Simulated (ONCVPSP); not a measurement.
How hard is this americium (Am) ONCV potential?

| Quantity | Value |
| --- | --- |
| Element | americium (Am) |
| Generator | ONCVPSP 4.0.1 |
| Type | optimised norm-conserving Vanderbilt (ONCV) |
| Functional | PBEsol |
| Relativity | fully relativistic |
| Frozen core | [Xe] 4f14 5d10 5f6 |
| Valence charge | 11 |
| Reference configuration | 6s2 6p6 6d2 7s1 |
| Partial waves | 6s+7s: rc 2.50 bohr, ncon 4, nbas 8, qcut 5.9 1/bohr, 2 projectors; 6p: rc 2.15 bohr, ncon 4, nbas 7, qcut 6.1 1/bohr, 2 projectors, debl 3.1 Ha; 6d: rc 4.00 bohr, ncon 5, nbas 10, qcut 3.5 1/bohr, 2 projectors, debl 2.1 Ha |
| Local potential | polynomial inside 1.35 bohr (lpopt 5, dvloc0 -1 Ha) |
| Core correction | polynomial model core, fcfact 0.25 |

Open shells are filled in proportion to 2j + 1.

Problem. For each optimised wave give the share of its norm inside rc, the residual kinetic energy above qcut (Ha) and the cutoffs (Ha) for errors of 10, 1, 0.1 and 0.01 mHa per electron.

Solution.

| wave | norm inside rc | residual KE | 10 mHa | 1 mHa | 0.1 mHa | 0.01 mHa |
| --- | --- | --- | --- | --- | --- | --- |
| 6s | 0.984 | 3.3e-08 | 6.9 | 10.0 | 12.2 | 13.8 |
| 7s | 0.120 | 1.1e-07 | 5.2 | 9.5 | 12.3 | 14.2 |
| 6p j=3/2 | 0.754 | 4.2e-06 | 9.5 | 13.2 | 15.6 | 17.7 |
| p projector 2 j=3/2 | 0.142 | 9.5e-05 | 11.4 | 15.4 | 19.1 | 36.9 |
| 6p j=1/2 | 0.882 | 4.7e-06 | 5.7 | 12.7 | 15.5 | 17.7 |
| p projector 2 j=1/2 | 0.191 | 1.5e-04 | 10.4 | 15.5 | 20.5 | 40.9 |
| 6d j=5/2 | 0.700 | 6.6e-06 | 3.2 | 4.3 | 5.2 | 6.0 |
| d projector 2 j=5/2 | 0.187 | 8.5e-04 | 4.6 | 6.0 | 15.9 | 28.5 |
| 6d j=3/2 | 0.768 | 1.2e-05 | 3.4 | 4.5 | 5.3 | 6.5 |
| d projector 2 j=3/2 | 0.191 | 1.2e-03 | 4.8 | 6.5 | 20.4 | 28.9 |

The occupied waves need 13 Ha and 16 Ha for 1 and 0.1 mHa. Note: ghosts flagged at negative energy: s at -82.9 eV, d5/2 at -83.5 eV; GHOST(+) flagged for d3/2 at 26.1 eV, p3/2 at 70.1 eV, p1/2 at 114.9 eV. A true bound ghost makes a file unfit for plane-wave use. 1 of 4 tests not solved or not reliable.

Time and hardware: the ONCVPSP run behind this took 9.9 s of wall time on one thread (processor not recorded).
